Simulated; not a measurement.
Pb2+, 80 electrons, occupied as [Hg] (the NIST ground configuration). Calculated with a radial shooting solver on a logarithmic mesh with Libxc functionals: scalar-relativistic Kohn-Sham, LDA (Slater exchange, Perdew-Wang correlation), spin-unpolarised, spherical densities, finite nucleus; Fermi nuclear charge, rms radius 5.5012 fm.

Unscreened Slater integrals over Kohn-Sham orbitals (hartree).

integral,value
"F0(6s,6s)",0.41522
"F0(6s,5d)",0.48947
"G2(6s,5d)",0.10687
"F0(6s,5p)",0.51140
"G1(6s,5p)",0.039503
"F0(6s,4f)",0.54415
"G3(6s,4f)",0.015441
"F0(5d,5d)",0.69851
"F2(5d,5d)",0.36376
"F4(5d,5d)",0.24230
"F0(5d,5p)",0.78552
"F2(5d,5p)",0.39419
"G1(5d,5p)",0.47927
"G3(5d,5p)",0.29780
"F0(5d,4f)",0.90295
"F2(5d,4f)",0.21653
"F4(5d,4f)",0.10132
"G1(5d,4f)",0.065497
"G3(5d,4f)",0.064570
"G5(5d,4f)",0.052532
"F0(5p,5p)",0.92107
"F2(5p,5p)",0.49613
"F0(5p,4f)",1.1376
"F2(5p,4f)",0.35134
"G2(5p,4f)",0.12394
"G4(5p,4f)",0.10785
"F0(4f,4f)",2.0097
"F2(4f,4f)",1.0099
"F4(4f,4f)",0.64577
"F6(4f,4f)",0.46823

The run behind this took 0.19 s on one thread (processor not recorded).
